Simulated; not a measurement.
Reactions of `C=CCC#N`.

Calculated with an electronic-structure code (gas phase, PBE0-D4/def2-TZVP geometries, no zero-point term in ΔE). CBS: MP2 limit from def2 TZ/QZ plus the TZ coupled-cluster correction, frozen cores. This one scheme is used for every species. One conformer a species, not always the lowest.

```tsv
reaction	CCSD(T)/CBS(def2) (kJ/mol)
`C=CCC#N` + `C#CC` → `C#CCC#N` + `C=CC`	21
`C=CCC#N` + `FCS` → `C=CCC(F)S` + `C#N`	16
`C=CCC#N` + `CCCCCCCC` → `CCCCCCCCCC#N` + `C=C`	21
`C=CCC#N` + `C#C[SiH3]` → `C#C[SiH2]C#N` + `C=CC`	?
`C=CCC#N` + `BN[SiH3]` → `BN[SiH2]C=C` + `CC#N`	?
`C=CCC#N` + `CC(O)F` → `C=COC(C)F` + `CC#N`	21
`C=CCC#N` + CH₃OH → `N#CCCO` + `C=C`	-1
`C=CCC#N` + `OB(O)O` → `C=CCOB(O)O` + `C#N`	79
```

**Question.** Fill in the missing values. (An estimate is asked.)

**Answer.** Computed: `C=CCC#N` + `C#C[SiH3]` → `C#C[SiH2]C#N` + `C=CC`: -47.9 kJ/mol; `C=CCC#N` + `BN[SiH3]` → `BN[SiH2]C=C` + `CC#N`: -42.4 kJ/mol.

Largest T1 diagnostic: 0.014, for `C#N`.

Wall times of runs on species here: PBE0-D4/def2-TZVP vibrational analysis (15 runs), 3.6 s to 5 min each. They ran on 2 to 4 threads of various AMD EPYC, Arm Neoverse and Intel Xeon processors (where recorded). Some shared hosts; development build.
